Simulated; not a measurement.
The seaborgium ion Sg2+, 104 electrons, occupied as [Rn] 5f14 6d3 7s1. Method: scalar-relativistic Kohn-Sham, PBEsol, spin-unpolarised, spherical densities, point nucleus; computed with a radial shooting solver on a logarithmic mesh with Libxc functionals.

Unscreened Slater integrals over Kohn-Sham orbitals (cm^-1).

integral,value
"F0(6d,6d)",96542
"F2(6d,6d)",51205
"F4(6d,6d)",34055
"F0(6d,7s)",82351
"G2(6d,7s)",31557
"F0(6d,5f)",121200
"F2(6d,5f)",35268
"F4(6d,5f)",17535
"G1(6d,5f)",14330
"G3(6d,5f)",11907
"G5(6d,5f)",9316.5
"F0(6d,6p)",112720
"F2(6d,6p)",53563
"G1(6d,6p)",58644
"G3(6d,6p)",36759
"F0(7s,7s)",74672
"F0(7s,5f)",94585
"G3(7s,5f)",4662.0
"F0(7s,6p)",90061
"G1(7s,6p)",10852
"F0(5f,5f)",230900
"F2(5f,5f)",116200
"F4(5f,5f)",76713
"F6(5f,5f)",56686
"F0(5f,6p)",168790
"F2(5f,6p)",69795
"G2(5f,6p)",38375
"G4(5f,6p)",29484
"F0(6p,6p)",145020
"F2(6p,6p)",79423

Derived for the open shells (J is the average intra-shell exchange parameter used in DFT+U). 6d: Racah B = F2/49 - 5 F4/441 = 658.9 cm^-1, C = 35 F4/441 = 2703 cm^-1, C/B = 4.10, F4/F2 = 0.665, J = (F2 + F4)/14 = 6090 cm^-1.

Timing: the calculation behind this needed 0.19 s of wall time on one thread (processor not recorded).
